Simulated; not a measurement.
**Nudged elastic band run: CH5B2FO**

Input file:

```yaml
crystal:
  periodic: [false, false, false]
  atoms:
    - { symbol: B, position_ang: [-1.030227, 1.344379, 0.825673] }
    - { symbol: O, position_ang: [0.02519, 0.493435, 0.576806] }
    - { symbol: C, position_ang: [0.208192, -0.213212, -0.667979] }
    - { symbol: B, position_ang: [1.001116, -1.462156, -0.125381] }
    - { symbol: F, position_ang: [0.975394, 0.603174, -1.538538] }
    - { symbol: H, position_ang: [-1.03851, 1.881446, 1.887411] }
    - { symbol: H, position_ang: [-1.876043, 1.486929, -0.011367] }
    - { symbol: H, position_ang: [-0.757703, -0.36745, -1.161279] }
    - { symbol: H, position_ang: [0.384553, -2.363945, 0.353046] }
    - { symbol: H, position_ang: [2.191037, -1.453701, -0.135391] }
basis:
  gaussian: { orbitals: "6-31G" }
hamiltonian:
  xc: pbe0
  dispersion: d4
neb:
  order_check: false
  images: 7
  f_tol: 0.05
  max_iterations: 60
  final_atoms:
    - { symbol: B, position_ang: [-0.72253063, 1.89424805, 0.53760191] }
    - { symbol: O, position_ang: [-0.63828777, 0.73829064, 1.22722097] }
    - { symbol: C, position_ang: [0.11463252, -1.47311416, -0.72636316] }
    - { symbol: B, position_ang: [1.4217778, -1.48815492, -0.25863834] }
    - { symbol: F, position_ang: [-0.37526354, 1.91449106, -0.80388207] }
    - { symbol: H, position_ang: [-1.08161974, 2.90296912, 1.04476293] }
    - { symbol: H, position_ang: [-0.32386535, -0.08042719, 0.76897258] }
    - { symbol: H, position_ang: [-0.22096164, -0.73388614, -1.45377071] }
    - { symbol: H, position_ang: [-0.61217412, -2.24922465, -0.49366652] }
    - { symbol: H, position_ang: [2.52129148, -1.47629281, 0.1607634] }
  initial_path:
    images:
      - { positions_ang: [[-1.030227, 1.344379, 0.825673], [0.02519, 0.493435, 0.576806], [0.208192, -0.213212, -0.667979], [1.001116, -1.462156, -0.125381], [0.975394, 0.603174, -1.538538], [-1.03851, 1.881446, 1.887411], [-1.876043, 1.486929, -0.011367], [-0.757703, -0.36745, -1.161279], [0.384553, -2.363945, 0.353046], [2.191037, -1.453701, -0.135391]] }
      - { positions_ang: [[-1.07102195, 1.37450121, 0.7587863], [-0.08574019, 0.4471532, 0.62392955], [0.19675403, -0.17528106, -0.61712901], [0.99381174, -1.46276005, -0.15516058], [1.02268631, 0.6655228, -1.36216048], [-0.97167182, 2.06159886, 1.58691066], [-1.81769316, 1.21589232, 0.26401511], [-0.69549945, -0.31863935, -1.1901347], [0.35204221, -2.37233609, 0.28936765], [2.15933128, -1.48675284, -0.19542351]] }
      - { positions_ang: [[-1.1118169, 1.40462343, 0.69189961], [-0.19667038, 0.40087139, 0.67105311], [0.18531606, -0.13735012, -0.56627903], [0.98650748, -1.4633641, -0.18494016], [1.06997862, 0.7278716, -1.18578295], [-0.90483365, 2.24175171, 1.28641033], [-1.75934332, 0.94485564, 0.53939722], [-0.6332959, -0.2698287, -1.21899041], [0.31953142, -2.38072718, 0.2256893], [2.12762555, -1.51980467, -0.25545602]] }
      - { positions_ang: [[-1.15261184, 1.43474564, 0.62501291], [-0.30760057, 0.35458959, 0.71817666], [0.17387809, -0.09941918, -0.51542904], [0.97920323, -1.46396815, -0.21471975], [1.11727093, 0.79022039, -1.00940543], [-0.83799547, 2.42190457, 0.98590999], [-1.70099348, 0.67381896, 0.81477933], [-0.57109235, -0.22101805, -1.24784611], [0.28702063, -2.38911827, 0.16201095], [2.09591983, -1.55285651, -0.31548853]] }
      - { positions_ang: [[-1.19340679, 1.46486786, 0.55812622], [-0.41853076, 0.30830779, 0.76530022], [0.16244012, -0.06148824, -0.46457906], [0.97189897, -1.46457221, -0.24449933], [1.16456324, 0.85256919, -0.8330279], [-0.7711573, 2.60205742, 0.68540966], [-1.64264364, 0.40278228, 1.09016145], [-0.5088888, -0.1722074, -1.27670181], [0.25450985, -2.39750936, 0.0983326], [2.0642141, -1.58590834, -0.37552104]] }
      - { positions_ang: [[-1.07568775, 1.57221291, 0.55299514], [-0.47347001, 0.4158035, 0.8807804], [0.15048822, -0.41439472, -0.53002508], [1.08436868, -1.47046789, -0.24803408], [0.77960655, 1.11804966, -0.82574144], [-0.84877291, 2.67728535, 0.77524798], [-1.31294907, 0.28197992, 1.00986423], [-0.43690701, -0.31262709, -1.32096904], [0.03783885, -2.36043818, -0.04966718], [2.17848345, -1.55850446, -0.24144993]] }
      - { positions_ang: [[-0.95796871, 1.67955796, 0.54786407], [-0.52840927, 0.52329922, 0.99626059], [0.13853632, -0.7673012, -0.59547111], [1.19683839, -1.47636356, -0.25156884], [0.39464985, 1.38353013, -0.81845498], [-0.92638852, 2.75251327, 0.86508629], [-0.9832545, 0.16117755, 0.92956701], [-0.36492522, -0.45304677, -1.36523626], [-0.17883214, -2.323367, -0.19766696], [2.29275279, -1.53110058, -0.10737882]] }
      - { positions_ang: [[-0.84024967, 1.786903, 0.54273299], [-0.58334852, 0.63079493, 1.11174078], [0.12658442, -1.12020768, -0.66091713], [1.30930809, -1.48225924, -0.25510359], [0.00969315, 1.64901059, -0.81116852], [-1.00400413, 2.8277412, 0.95492461], [-0.65355992, 0.04037518, 0.84926979], [-0.29294343, -0.59346646, -1.40950348], [-0.39550313, -2.28629583, -0.34566674], [2.40702213, -1.50369669, 0.02669229]] }
      - { positions_ang: [[-0.72253063, 1.89424805, 0.53760191], [-0.63828777, 0.73829064, 1.22722097], [0.11463252, -1.47311416, -0.72636316], [1.4217778, -1.48815492, -0.25863834], [-0.37526354, 1.91449106, -0.80388207], [-1.08161974, 2.90296912, 1.04476293], [-0.32386535, -0.08042719, 0.76897258], [-0.22096164, -0.73388614, -1.45377071], [-0.61217412, -2.24922465, -0.49366652], [2.52129148, -1.47629281, 0.1607634]] }
```

Command:

```bash
$ dft run input.yaml --threads 1 --pin off --max-ram 2048MiB --backend cpu --events-out ev --progress --plain --runs-dir out
```

Output, in part (warnings, iteration lines):

```
NEB end point (image 0): max|allowed force component| = 9.068e-3 eV/Å (the criterion of neb.relax_end_points is 1.000e-2)
NEB end point (image 8): max|allowed force component| = 3.951e-2 eV/Å (the criterion of neb.relax_end_points is 1.000e-2)
NEB iter   1: max|band force component| = 6.606e1 eV/Å  barrier→ = 17.8457 eV  barrier← = 19.2134 eV  Δτ_max = 0.1993 Å  (229 SCF iters)
NEB iter   2: max|band force component| = 4.647e1 eV/Å  barrier→ = 10.8126 eV  barrier← = 12.1802 eV  Δτ_max = 0.1975 Å  (237 SCF iters)
NEB iter   3: max|band force component| = 1.555e1 eV/Å  barrier→ = 5.3112 eV  barrier← = 6.6789 eV  Δτ_max = 0.2000 Å  (225 SCF iters)
NEB iter   4: max|band force component| = 7.874e0 eV/Å  barrier→ = 4.1709 eV  barrier← = 5.5386 eV  Δτ_max = 0.2000 Å  (221 SCF iters)
NEB iter   5: max|band force component| = 3.944e0 eV/Å  barrier→ = 4.7610 eV  barrier← = 6.1287 eV  Δτ_max = 0.1993 Å  (219 SCF iters)
NEB iter   6: max|band force component| = 3.652e0 eV/Å  barrier→ = 4.9950 eV  barrier← = 6.3627 eV  Δτ_max = 0.2000 Å  (214 SCF iters)
NEB iter   7: max|band force component| = 2.889e0 eV/Å  barrier→ = 4.7875 eV  barrier← = 6.1552 eV  Δτ_max = 0.2000 Å  (208 SCF iters)
NEB iter   8: max|band force component| = 2.123e0 eV/Å  barrier→ = 4.3167 eV  barrier← = 5.6844 eV  Δτ_max = 0.2000 Å  (206 SCF iters)
NEB iter   9: max|band force component| = 1.103e1 eV/Å  barrier→ = 4.5928 eV  barrier← = 5.9605 eV  Δτ_max = 0.0989 Å  (205 SCF iters)
NEB iter  10: max|band force component| = 2.699e0 eV/Å  barrier→ = 3.7323 eV  barrier← = 5.0999 eV  Δτ_max = 0.2000 Å  (205 SCF iters)
NEB iter  11: max|band force component| = 3.231e0 eV/Å  barrier→ = 3.1002 eV  barrier← = 4.4679 eV  Δτ_max = 0.1015 Å  (209 SCF iters)
NEB iter  12: max|band force component| = 3.095e0 eV/Å  barrier→ = 2.4348 eV  barrier← = 3.8024 eV  Δτ_max = 0.1020 Å  (206 SCF iters)
NEB iter  13: max|band force component| = 2.839e0 eV/Å  barrier→ = 1.8470 eV  barrier← = 3.2147 eV  Δτ_max = 0.1013 Å  (202 SCF iters)
NEB iter  14: max|band force component| = 1.201e0 eV/Å  barrier→ = 1.3665 eV  barrier← = 2.7342 eV  Δτ_max = 0.1055 Å  (201 SCF iters)
NEB iter  15: max|band force component| = 1.328e0 eV/Å  barrier→ = 1.1331 eV  barrier← = 2.5007 eV  Δτ_max = 0.0501 Å  (203 SCF iters)
NEB iter  16: max|band force component| = 9.295e-1 eV/Å  barrier→ = 1.0760 eV  barrier← = 2.4437 eV  Δτ_max = 0.0504 Å  (201 SCF iters)
NEB iter  17: max|band force component| = 1.208e0 eV/Å  barrier→ = 1.0027 eV  barrier← = 2.3704 eV  Δτ_max = 0.0251 Å  (200 SCF iters)
NEB iter  18: max|band force component| = 7.392e-1 eV/Å  barrier→ = 0.9743 eV  barrier← = 2.3420 eV  Δτ_max = 0.0504 Å  (204 SCF iters)
NEB iter  19: max|band force component| = 7.455e-1 eV/Å  barrier→ = 0.9500 eV  barrier← = 2.3177 eV  Δτ_max = 0.1014 Å  (200 SCF iters)
NEB iter  20: max|band force component| = 3.988e0 eV/Å  barrier→ = 0.9545 eV  barrier← = 2.3222 eV  Δτ_max = 0.0502 Å  (197 SCF iters)
NEB iter  21: max|band force component| = 1.241e0 eV/Å  barrier→ = 0.9629 eV  barrier← = 2.3306 eV  Δτ_max = 0.1009 Å  (197 SCF iters)
NEB iter  22: max|band force component| = 8.114e-1 eV/Å  barrier→ = 0.9939 eV  barrier← = 2.3616 eV  CI = image 4  Δτ_max = 0.2000 Å  (198 SCF iters)
NEB iter  23: max|band force component| = 3.452e0 eV/Å  barrier→ = 1.1682 eV  barrier← = 2.5359 eV  CI = image 4  Δτ_max = 0.1006 Å  (202 SCF iters)
NEB iter  24: max|band force component| = 1.959e0 eV/Å  barrier→ = 1.2444 eV  barrier← = 2.6121 eV  CI = image 4  Δτ_max = 0.2000 Å  (198 SCF iters)
NEB iter  25: max|band force component| = 2.508e0 eV/Å  barrier→ = 1.4549 eV  barrier← = 2.8226 eV  CI = image 4  Δτ_max = 0.2000 Å  (201 SCF iters)
NEB iter  26: max|band force component| = 2.574e0 eV/Å  barrier→ = 1.6324 eV  barrier← = 3.0001 eV  CI = image 4  Δτ_max = 0.1997 Å  (200 SCF iters)
NEB iter  27: max|band force component| = 2.924e0 eV/Å  barrier→ = 1.9640 eV  barrier← = 3.3317 eV  CI = image 4  Δτ_max = 0.1994 Å  (202 SCF iters)
NEB iter  28: max|band force component| = 2.878e0 eV/Å  barrier→ = 2.1323 eV  barrier← = 3.5000 eV  CI = image 4  Δτ_max = 0.1976 Å  (206 SCF iters)
NEB iter  29: max|band force component| = 3.443e0 eV/Å  barrier→ = 2.3850 eV  barrier← = 3.7527 eV  CI = image 4  Δτ_max = 0.2000 Å  (207 SCF iters)
NEB iter  30: max|band force component| = 3.868e0 eV/Å  barrier→ = 2.6926 eV  barrier← = 4.0603 eV  CI = image 4  Δτ_max = 0.1997 Å  (203 SCF iters)
NEB iter  31: max|band force component| = 4.511e0 eV/Å  barrier→ = 3.1647 eV  barrier← = 4.5324 eV  CI = image 4  Δτ_max = 0.1998 Å  (205 SCF iters)
NEB iter  32: max|band force component| = 4.868e0 eV/Å  barrier→ = 3.5533 eV  barrier← = 4.9210 eV  CI = image 4  Δτ_max = 0.1995 Å  (205 SCF iters)
NEB iter  33: max|band force component| = 4.967e0 eV/Å  barrier→ = 4.0457 eV  barrier← = 5.4134 eV  CI = image 4  Δτ_max = 0.1994 Å  (208 SCF iters)
NEB iter  34: max|band force component| = 4.500e0 eV/Å  barrier→ = 4.2511 eV  barrier← = 5.6188 eV  CI = image 4  Δτ_max = 0.2000 Å  (205 SCF iters)
NEB iter  35: max|band force component| = 3.720e0 eV/Å  barrier→ = 4.3822 eV  barrier← = 5.7499 eV  CI = image 4  Δτ_max = 0.2000 Å  (208 SCF iters)
NEB iter  36: max|band force component| = 2.977e0 eV/Å  barrier→ = 4.4547 eV  barrier← = 5.8224 eV  CI = image 4  Δτ_max = 0.1991 Å  (202 SCF iters)
NEB iter  37: max|band force component| = 1.817e0 eV/Å  barrier→ = 4.4905 eV  barrier← = 5.8581 eV  CI = image 4  Δτ_max = 0.1960 Å  (209 SCF iters)
NEB iter  38: max|band force component| = 1.503e0 eV/Å  barrier→ = 4.3904 eV  barrier← = 5.7581 eV  CI = image 4  Δτ_max = 0.2000 Å  (208 SCF iters)
NEB iter  39: max|band force component| = 8.500e-1 eV/Å  barrier→ = 4.3419 eV  barrier← = 5.7096 eV  CI = image 4  Δτ_max = 0.2000 Å  (207 SCF iters)
NEB iter  40: max|band force component| = 1.199e0 eV/Å  barrier→ = 4.3286 eV  barrier← = 5.6963 eV  CI = image 4  Δτ_max = 0.0999 Å  (205 SCF iters)
NEB iter  41: max|band force component| = 1.325e0 eV/Å  barrier→ = 4.3262 eV  barrier← = 5.6939 eV  CI = image 4  Δτ_max = 0.0510 Å  (208 SCF iters)
NEB iter  42: max|band force component| = 1.277e0 eV/Å  barrier→ = 4.3236 eV  barrier← = 5.6913 eV  CI = image 4  Δτ_max = 0.0506 Å  (211 SCF iters)
NEB iter  43: max|band force component| = 1.285e0 eV/Å  barrier→ = 4.3215 eV  barrier← = 5.6892 eV  CI = image 4  Δτ_max = 0.0500 Å  (199 SCF iters)
NEB iter  44: max|band force component| = 1.261e0 eV/Å  barrier→ = 4.3196 eV  barrier← = 5.6873 eV  CI = image 4  Δτ_max = 0.1014 Å  (195 SCF iters)
NEB iter  45: max|band force component| = 9.732e-1 eV/Å  barrier→ = 4.3165 eV  barrier← = 5.6842 eV  CI = image 4  Δτ_max = 0.0998 Å  (209 SCF iters)
NEB iter  46: max|band force component| = 1.105e0 eV/Å  barrier→ = 4.3123 eV  barrier← = 5.6800 eV  CI = image 4  Δτ_max = 0.1004 Å  (203 SCF iters)
NEB iter  47: max|band force component| = 1.132e0 eV/Å  barrier→ = 4.3076 eV  barrier← = 5.6753 eV  CI = image 4  Δτ_max = 0.0501 Å  (194 SCF iters)
NEB iter  48: max|band force component| = 7.754e-1 eV/Å  barrier→ = 4.3048 eV  barrier← = 5.6725 eV  CI = image 4  Δτ_max = 0.0500 Å  (202 SCF iters)
NEB iter  49: max|band force component| = 3.990e-1 eV/Å  barrier→ = 4.3012 eV  barrier← = 5.6689 eV  CI = image 4  Δτ_max = 0.0501 Å  (201 SCF iters)
NEB iter  50: max|band force component| = 3.038e-1 eV/Å  barrier→ = 4.2995 eV  barrier← = 5.6672 eV  CI = image 4  Δτ_max = 0.0501 Å  (203 SCF iters)
NEB iter  51: max|band force component| = 3.118e-1 eV/Å  barrier→ = 4.2980 eV  barrier← = 5.6657 eV  CI = image 4  Δτ_max = 0.0999 Å  (205 SCF iters)
NEB iter  52: max|band force component| = 2.375e-1 eV/Å  barrier→ = 4.2978 eV  barrier← = 5.6655 eV  CI = image 4  Δτ_max = 0.0999 Å  (206 SCF iters)
NEB iter  53: max|band force component| = 3.169e-1 eV/Å  barrier→ = 4.2977 eV  barrier← = 5.6654 eV  CI = image 4  Δτ_max = 0.0500 Å  (200 SCF iters)
NEB iter  54: max|band force component| = 1.986e-1 eV/Å  barrier→ = 4.2976 eV  barrier← = 5.6653 eV  CI = image 4  Δτ_max = 0.0250 Å  (191 SCF iters)
NEB iter  55: max|band force component| = 2.408e-1 eV/Å  barrier→ = 4.2974 eV  barrier← = 5.6651 eV  CI = image 4  Δτ_max = 0.0125 Å  (194 SCF iters)
NEB iter  56: max|band force component| = 1.348e-1 eV/Å  barrier→ = 4.2972 eV  barrier← = 5.6649 eV  CI = image 4  Δτ_max = 0.0125 Å  (184 SCF iters)
NEB iter  57: max|band force component| = 1.100e-1 eV/Å  barrier→ = 4.2971 eV  barrier← = 5.6648 eV  CI = image 4  Δτ_max = 0.0125 Å  (167 SCF iters)
NEB iter  58: max|band force component| = 1.090e-1 eV/Å  barrier→ = 4.2970 eV  barrier← = 5.6647 eV  CI = image 4  Δτ_max = 0.0125 Å  (180 SCF iters)
NEB iter  59: max|band force component| = 1.317e-1 eV/Å  barrier→ = 4.2969 eV  barrier← = 5.6646 eV  CI = image 4  Δτ_max = 0.0063 Å  (172 SCF iters)
NEB iter  60: max|band force component| = 1.125e-1 eV/Å  barrier→ = 4.2968 eV  barrier← = 5.6645 eV  CI = image 4  Δτ_max = 0.0063 Å  (160 SCF iters)
Error: NEB band did not converge after 60 iterations: max|band force component| = 1.12e-1 eV/Å (threshold 5.0e-2); raise `neb.max_iterations` in a new run, which can start from the last band evaluated (`neb.initial_path`, with `crystal.atoms` and `neb.final_atoms` set to its first and last images), …
```

It did not converge within its limit. The band didn't meet its force threshold, so its energies are provisional: the largest band force was still 0.11 eV/Å, and over the last iterations the top stayed at 4.30 eV. Neighbouring images lie up to 2.6 Å apart, so the band is torn or far too coarse. Inner images lie below an end point, which means an intermediate or an end that isn't the lowest structure nearby. The orbitals stay closed-shell, which can raise the energy where a bond breaks towards radicals; this wasn't checked here. Limits of this set-up: no polarisation functions.

Final band (atoms are numbered from 1 in the order of the input):

```json
{"image": "0", "path coordinate (Å)": "0.00", "energy (eV)": "0.00", "B1–H7 (Å)": "1.20", "O2–C3 (Å)": "1.44", "C3–F5 (Å)": "1.42"}
{"image": "1", "path coordinate (Å)": "2.48", "energy (eV)": "0.15", "B1–H7 (Å)": "1.20", "O2–C3 (Å)": "1.44", "C3–F5 (Å)": "1.41"}
{"image": "2", "path coordinate (Å)": "4.95", "energy (eV)": "0.02", "B1–H7 (Å)": "1.19", "O2–C3 (Å)": "1.44", "C3–F5 (Å)": "1.43"}
{"image": "3", "path coordinate (Å)": "7.43", "energy (eV)": "0.28", "B1–H7 (Å)": "1.18", "O2–C3 (Å)": "1.44", "C3–F5 (Å)": "1.43"}
{"image": "4", "path coordinate (Å)": "9.91", "energy (eV)": "4.30", "B1–H7 (Å)": "1.28", "O2–C3 (Å)": "3.53", "C3–F5 (Å)": "1.64"}
{"image": "5", "path coordinate (Å)": "12.48", "energy (eV)": "-1.02", "B1–H7 (Å)": "2.02", "O2–C3 (Å)": "4.46", "C3–F5 (Å)": "2.89"}
{"image": "6", "path coordinate (Å)": "15.03", "energy (eV)": "-1.20", "B1–H7 (Å)": "2.03", "O2–C3 (Å)": "3.63", "C3–F5 (Å)": "2.76"}
{"image": "7", "path coordinate (Å)": "17.58", "energy (eV)": "-1.54", "B1–H7 (Å)": "1.98", "O2–C3 (Å)": "2.92", "C3–F5 (Å)": "2.64"}
{"image": "8", "path coordinate (Å)": "20.13", "energy (eV)": "-1.37", "B1–H7 (Å)": "2.03", "O2–C3 (Å)": "3.05", "C3–F5 (Å)": "3.42"}
```

Run time: 14 min on 1 CPU thread of a shared host.
